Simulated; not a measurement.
Ir III, configuration [Xe] 4f14 5d7. All-electron calculation, scalar-relativistic Kohn-Sham, PBE, spin-polarised, spherical densities, finite nucleus; open shells are filled with parallel spins first (spin-orbit coupling, left out, can overturn this in heavy ions); Fermi nuclear charge, rms radius 5.4032 fm. Program: a radial shooting solver on a logarithmic mesh with Libxc functionals.

Normalised radial functions P(r) = r R(r), r in bohr:

r,5s down,5d up,6s up
0.003379,0.1654,0.0002,0.0598
0.005332,0.1979,0.0006,0.0715
0.008345,0.2039,0.0020,0.0737
0.01306,0.1500,0.0063,0.0542
0.02061,-0.0005,0.0196,-0.0003
0.03225,-0.2152,0.0538,-0.0778
0.05048,-0.3176,0.1266,-0.1146
0.07902,-0.0468,0.2301,-0.0162
0.1247,0.4221,0.2568,0.1526
0.1951,0.1723,0.0203,0.0583
0.3054,-0.6224,-0.3529,-0.2249
0.4819,-0.1018,-0.2561,-0.0063
0.7542,1.0945,0.3972,0.3722
1.18,0.9436,0.8503,-0.0199
1.848,0.2480,0.6992,-0.6581
2.915,0.0173,0.2920,-0.6147
4.563,0.0002,0.0546,-0.1971
7.141,0.0000,0.0028,-0.0164

5s down: eigenvalue -114.77 eV, 4 radial nodes at r = 0.0206, 0.0825, 0.214, 0.499 bohr, <r> = 0.976 bohr, 90 % of the charge inside 1.40 bohr. 5d up: eigenvalue -25.292 eV, 2 radial nodes at r = 0.200, 0.587 bohr, <r> = 1.62 bohr, 90 % of the charge inside 2.48 bohr. 6s up (empty): eigenvalue -22.041 eV, 5 radial nodes at r = 0.0206, 0.0824, 0.213, 0.485, 1.17 bohr, <r> = 2.53 bohr, 90 % of the charge inside 3.66 bohr.

The calculation behind this took 0.41 s of wall time on one thread (processor not recorded).
